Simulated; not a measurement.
Species: Te4+. Configuration: [Kr] 4d10 5s2.

Method: non-relativistic Kohn-Sham, PBE, spin-unpolarised, spherical densities, point nucleus; relativity is left out, which matters for an element this heavy; computed with a radial shooting solver on a logarithmic mesh with Libxc functionals.

Energy parts (eV):
total: -179879.041
kinetic: 179814.346
electron-nucleus: -425168.665
Hartree: 70088.616
exchange-correlation: -4613.337

Orbitals (lengths in bohr, moments of r in powers of bohr):
orbital  occ.  eigenvalue (eV)   <1/r>
1s          2        -30440.13   51.47
2s          2        -4592.290   11.80
2p          6        -4311.976   11.81
3s          2        -946.2027   4.287
3p          6        -829.0733   4.212
3d         10        -611.5442   4.077
4s          2        -194.9859   1.736
4p          6        -154.6273   1.633
4d         10         -86.2941   1.387
5s          2         -51.3422  0.6721
5p          0         -41.1948  0.5969
5d          0         -26.4077  0.4571
6s          0         -22.8194  0.3443
4f          0         -21.3518  0.6014

The highest occupied level is 5s at -51.342 eV. Summed over all electrons, <r^2> = 27.26 bohr^2, which gives a Langevin (diamagnetic) susceptibility term of -21.6 x 10^-6 cm^3/mol. The electron density at the nucleus is 9.918e+04 e/bohr^3. Virial ratio -V/T = 2.00036.

Timing: the calculation behind this took 0.14 s of wall time on one thread (processor not recorded).
